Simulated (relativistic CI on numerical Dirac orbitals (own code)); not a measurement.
**Radial parameters of U³²⁺**

Calculated at this level of theory: Dirac-Coulomb-Breit CI, KLI orbitals optimised for each configuration, model QED, unscaled Slater integrals (own radial code, finite nucleus).

Slater integrals F^k, G^k are unscaled and averaged over j, outside the closed core [Kr]; ζ comes from projecting the Hamiltonian with its Breit term on Σ l·s of the shell.

- 4d10.4f13.5s: ζ(4f) = 26147, G^3(4f,5s) = 45089 cm⁻¹; <r>(4f) = 0.336, <r^2>(4f) = 0.1302, <r>(5s) = 0.6026, <r^2>(5s) = 0.4047 (bohr units).
- 4d10.4f12.5s2: F^2(4f,4f) = 312210, F^4(4f,4f) = 202880, F^6(4f,4f) = 148150, ζ(4f) = 26616 cm⁻¹; <r>(4f) = 0.3336, <r^2>(4f) = 0.1282 (bohr units).
- 4d10.4f13.5p: ζ(4f) = 26212, F^2(4f,5p) = 125320, G^2(4f,5p) = 38426, G^4(4f,5p) = 36221, ζ(5p) = 405200 cm⁻¹; <r>(4f) = 0.3358, <r^2>(4f) = 0.1301, <r>(5p) = 0.6467, <r^2>(5p) = 0.468 (bohr units).

Averages of the first 10 configurations, taken without configuration mixing, which lowers the lowest level and can move excited configurations by several eV; other configurations of the list can lie among them:

| Configuration | Parity | States | Average energy above the lowest level (eV) |
| --- | --- | --- | --- |
| 4d10.4f14 | even | 1 | 0.2 |
| 4d10.4f13.5s | odd | 28 | 161.8 |
| 4d10.4f12.5s2 | even | 91 | 335.8 |
| 4d10.4f13.5p | even | 84 | 281.0 |
| 4d10.4f12.5s.5p | odd | 1092 | 451.5 |
| 4d10.4f12.5p2 | even | 1365 | 574.4 |
| 4d10.4f13.5d | odd | 140 | 422.3 |
| 4d10.4f12.5s.5d | even | 1820 | 596.0 |
| 4d9.4f13.5s2 | odd | 140 | 705.4 |
| 4d9.4f14.5s | even | 20 | 533.8 |

The calculation behind this took 1.4 s on one thread (processor not recorded).
